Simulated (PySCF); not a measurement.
From one molecule to another.

First species: C5H7NO.
SMILES: `CCC#CC(N)=O`

Second species: C4H7N.
Atom-mapped SMILES: `[CH:1]#[C:2][CH2:3][CH2:4][NH2:5]` (hydrogens: H6 on C1; H7, H8 on C3; H9, H10 on C4; H11, H12 on N5)

Cartesian coordinates in Å at the GFN2-xTB level; atoms count from 1:
```xyz
12
C4H7N angstrom
C      2.7712    0.0914    0.0322
C      1.6204   -0.0100   -0.2794
C      0.2202   -0.1308   -0.6230
C     -0.6794    0.1144    0.6073
N     -2.0997    0.0141    0.3432
H      3.7830    0.1777    0.2938
H     -0.0221    0.5967   -1.4054
H      0.0345   -1.1350   -1.0195
H     -0.4817    1.1142    1.0035
H     -0.4308   -0.6128    1.3853
H     -2.3805    0.6898   -0.3600
H     -2.3338   -0.9104   -0.0040
```

Levels: wB97X-D/def2-SVPD for dipole moment, HOMO energy, LUMO energy, HOMO–LUMO gap, static isotropic polarisability and electronic spatial extent ⟨r²⟩ about the centre of nuclear charge; TDDFT wB97X-D/def2-SVPD for lowest singlet excitation; TDA wB97X-D/def2-SVPD for lowest triplet excitation (Tamm–Dancoff); GFN2-xTB for rotational constant A and rotational constant C. Geometries: GFN2-xTB. Each structure is a single optimised conformer of the isolated species, non-relativistic unless stated; the electronic structure was computed with PySCF and density fitting.

The conformers computed, where there is a choice (atom-mapped SMILES and torsion angles):
- `[CH3:1][CH2:2][C:3]#[C:4][C:5]([NH2:6])=[O:7]`: H–N6–C5–C4 180°, H–N6–C5–C4 0°
- `[CH:1]#[C:2][CH2:3][CH2:4][NH2:5]`: C2–C3–C4–N5 180°, H–N5–C4–C3 -60°, H–N5–C4–C3 60°

Values for the first species:

* Dipole moment: 4.57 D
* HOMO energy: -9.47 eV
* LUMO energy: 1.07 eV
* HOMO–LUMO gap: 10.54 eV
* Lowest singlet excitation: 5.04 eV
* Lowest triplet excitation (Tamm–Dancoff): 4.65 eV
* Static isotropic polarisability: 73.1 au
* Electronic spatial extent ⟨r²⟩ about the centre of nuclear charge: 1140 bohr²
* Rotational constant A: 7.627 GHz
* Rotational constant C: 0.990 GHz

Estimate the same properties for the second species, and the change in each.

```csv
property,first,second,second less first
dipole moment,4.57 D,1.23 D,-3.34 D
HOMO energy,-9.47 eV,-8.91 eV,+0.56 eV
LUMO energy,1.07 eV,2.23 eV,+1.16 eV
HOMO–LUMO gap,10.54 eV,11.14 eV,+0.60 eV
lowest singlet excitation,5.04 eV,6.58 eV,+1.54 eV
lowest triplet excitation (Tamm–Dancoff),4.65 eV,5.63 eV,+0.98 eV
static isotropic polarisability,73.1 au,56.5 au,-16.6 au
electronic spatial extent ⟨r²⟩ about the centre of nuclear charge,1140 bohr²,560 bohr²,-580 bohr²
rotational constant A,7.627 GHz,24.289 GHz,+16.662 GHz
rotational constant C,0.990 GHz,2.176 GHz,+1.186 GHz
```

On the first: S1 lies 5.50 eV below the HOMO–LUMO gap; its leading configuration is HOMO→LUMO, weight 0.95. No computed singlet falls in the visible range (750 to 380 nm, 1.65 to 3.26 eV); S1 lies 1.78 eV above its blue end.

On the second: The vertical singlet–triplet gap S1 − T1 is 0.95 eV (TDDFT singlet less Tamm–Dancoff triplet). In wavenumbers S1 is 53100 cm⁻¹ (1 eV = 8065.54 cm⁻¹).

Run times: of two timed runs behind this (TDDFT wB97X-D/def2-SVPD; inputs of 12 to 14 atoms), the shorter took 15 s of wall time and the longer 41 s, on one thread (processor not recorded).
